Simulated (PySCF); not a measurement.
F₂Mn, sextet (typed; the unrestricted solution is spin-contaminated), at a GFN2-xTB geometry (such geometries of metal compounds can be far from the true shape), with bond 2-1 at 1.6 times its length.

Here is a job for PySCF.
```python
from pyscf import gto, scf

mol = gto.M(
    atom='''
Mn    0.00978932    0.00026683   -0.00171777
F    -0.39276806    2.05102177   -1.75731972
F     0.21461649   -1.28272985    1.10374058
''',
    basis='6-31g*',
    spin=5,
    verbose=4,
)

mf = scf.UHF(mol)
mf.kernel()
```

Question: What does this run give for the HOMO energy, total energy, nuclear repulsion energy, <S^2>, dipole moment?

Answer: 
```
Property                          Value
------------------------  -------------
HOMO energy                    -8.65 eV
total energy              -1348.5733 Eh
nuclear repulsion energy    123.0838 Eh
<S^2>                             9.077
dipole moment                    2.48 D
```

These values belong to the state on which the SCF converged, which isn't shown to be the lowest.
